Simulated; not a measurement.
The cluster Si4C3: single points at one geometry.

```yaml
crystal:
  periodic: [false, false, false]
  atoms:
    - {symbol: Si, position_ang: [0.771831, -0.826855, 2.399156]}
    - {symbol: Si, position_ang: [0.908313, -1.365199, 0.244105]}
    - {symbol: Si, position_ang: [-0.353448, 0.725034, 1.180723]}
    - {symbol: Si, position_ang: [-1.474466, 2.246286, -0.198038]}
    - {symbol: C, position_ang: [0.713135, -1.339818, -1.571952]}
    - {symbol: C, position_ang: [-0.602258, 0.813401, -0.765431]}
    - {symbol: C, position_ang: [0.036893, -0.252859, -1.288563]}
basis:
  gaussian: {orbitals: def2-TZVP, initial_orbitals: start.molden}
hamiltonian: {xc: pbe}
correlation: {method: rpa}
scf: {omitted_lower_state_checks: [starts]}
```

The file start.molden holds the orbitals of an earlier run on this structure, at another level or in another basis.

```sh
$ dft run in.yaml --threads 4 --pin off --events-out ev --progress --plain --max-ram 4787MiB
```

Output, abridged:

```
Functional definition: PBE
1474 factors; integrals over basis functions are off by at most 1.1e-3 eV
mean field evaluation 1: about -34598.6071 eV, gradient 1.3e1 eV
mean field evaluation 2: about -34598.7563 eV, gradient 2.1e-1 eV
mean field evaluation 4: about -34598.7504 eV, gradient 8.2e-4 eV
mean field evaluation 8: about -34598.7504 eV, gradient 1.5e-6 eV
mean field -34598.75042049 eV, -1271.4806260777 hartree, gradient 3.2e-6 eV, S^2 0.000000; 0 other end points of the search recorded, 0 dependent functions left out
23 core orbitals not correlated: weight in the atoms' cores, before any rotation towards them, 1.000 or more for the frozen orbitals, at most 0.000 for the correlated occupied ones
reference -34533.50928997 eV, -1269.0830587530 hartree; 14, 14 occupied and 204, 204 virtual orbitals, 1474 factors
Total energy: -34571.97621112 eV, -1270.4966920316 hartree
Checks for a lower state left out: starts
```

Hardware: 4 threads of Arm Neoverse V1 on a shared host. Wall time 6.5 s, peak host memory 0.62 GiB.

Geometry: r2SCAN-D4/def2-SVP.

Correlated methods freeze 23 core orbitals. The structure comes from a short search, and lower isomers may exist.
